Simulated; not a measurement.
Results of a calculation; reference values are marked as such.
The europium ion Eu+, 62 electrons, occupied as [Xe] 4f7 6s1. Level of theory: scalar-relativistic Kohn-Sham, r2SCAN, spin-polarised, spherical densities, finite nucleus; open shells are filled with parallel spins first (spin-orbit coupling, left out, can overturn this in heavy ions); meta-GGA in the generalised Kohn-Sham scheme; Fermi nuclear charge, rms radius 5.1115 fm (a radial shooting solver on a logarithmic mesh with Libxc functionals).

Normalised radial functions P(r) = r R(r), r in bohr:

```
   r/bohr * 5p down, o 4f up, + 6s up (the largest magnitude, 1.04, reaches the edge; | marks zero, & curves that meet)
 0.001721                             &+
 0.002333                             &+
 0.003162                             &+
 0.004285                             &+
 0.005808                             &+
 0.007934                             o&
  0.01075                             o&
  0.01457                             o+*
  0.01975                             o+ *
  0.02698                             &   *
  0.03657                            +o    *
  0.04956                           + o    *
  0.06717                           + |o  *
  0.09103                            +|&
   0.1244                         *   |+ o
   0.1685                      *      |  +  o
   0.2284                        *    | +        o
   0.3096                            +|  *              o
   0.4229                         +   |          *            o
   0.5732                           + |        *                 o
   0.7768                         *   |   +                    o
    1.053           *                 |      +            o
    1.427      *                      |   +         o
    1.949          *             +    |       o
    2.642                +  *         |   o
     3.58              +           *  | o
    4.852                  +         *|o
    6.629                        +    &
    8.984                            +&
    12.18                             &
```

5p down: eigenvalue -28.847 eV, 3 radial nodes at r = 0.0965, 0.284, 0.721 bohr, <r> = 1.66 bohr, 90 % of the charge inside 2.43 bohr. 4f up: eigenvalue -10.494 eV, 0 radial nodes, <r> = 0.940 bohr, 90 % of the charge inside 1.64 bohr. 6s up: eigenvalue -9.035 eV, 5 radial nodes at r = 0.0272, 0.108, 0.280, 0.654, 1.65 bohr, <r> = 3.84 bohr, 90 % of the charge inside 5.52 bohr.

Timing: the run behind this took 0.22 s of wall time on one thread (processor not recorded).
